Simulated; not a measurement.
Initial-state core-level shifts of the protactinium ion Pa+ when its valence configuration changes from [Rn] 5f2 7s2. Method: scalar-relativistic Kohn-Sham, PBE, spin-polarised, spherical densities, point nucleus; open shells are filled with parallel spins first (spin-orbit coupling, left out, can overturn this in heavy ions); computed with a radial shooting solver on a logarithmic mesh with Libxc functionals. Shifts are changes of the shell-averaged eigenvalues in eV (positive: less bound).

[
 {"valence": "5f2 6d1 7s1", "1s": "+1.343", "3p": "+1.357", "5p": "+1.356", "6s": "+1.435"},
 {"valence": "7s2 7p2", "1s": "-15.423", "3p": "-16.833", "5p": "-15.978", "6s": "-11.681"},
 {"valence": "6d2 7s2", "1s": "-9.312", "3p": "-10.592", "5p": "-9.904", "6s": "-5.937"},
 {"valence": "5f2 7p2", "1s": "-2.500", "3p": "-2.486", "5p": "-2.478", "6s": "-2.464"},
 {"valence": "5f1 7s2 7p1", "1s": "-7.388", "3p": "-8.025", "5p": "-7.700", "6s": "-5.788"},
 {"valence": "5f1.5 7s2 7p0.5", "1s": "-3.601", "3p": "-3.901", "5p": "-3.763", "6s": "-2.872"},
 {"valence": "5f2 7s1 7p1", "1s": "-1.244", "3p": "-1.246", "5p": "-1.239", "6s": "-1.212"},
 {"valence": "5f2.5 7s1.5", "1s": "+2.664", "3p": "+2.923", "5p": "+2.834", "6s": "+2.100"},
 {"valence": "7s1 7p3", "1s": "-16.439", "3p": "-17.857", "5p": "-16.990", "6s": "-12.646"}
]

Cost: 10 timed runs behind this needed 0.33 to 0.38 s of wall time each (median 0.37 s), on one thread (processor not recorded).
